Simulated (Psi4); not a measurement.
Br2Zn, singlet, geometry from GFN2-xTB (such geometries of metal compounds can be far from the true shape).

Here is a job for Psi4.
```
memory 2 GB

molecule {
0 1
  Zn   -0.00812161   -0.01195013   -0.01326557
  Br   -0.24664341    1.76351145   -1.42520509
  Br    0.25360479   -1.75326848    1.43657557
}

set basis def2-svp

energy('m11')
print_variables()
```

Predict the total energy from Psi4 with M11/def2-SVP.

-6926.1276 Eh

Give the dipole moment at the level M11/def2-SVP.

0.10 D. It comes only from the slight bend of this GFN2-xTB geometry: the free molecule is linear and has no dipole by symmetry.

What nuclear repulsion energy does M11/def2-SVP give?

629.3071 Eh

Give the number of basis functions at the level M11/def2-SVP.

95
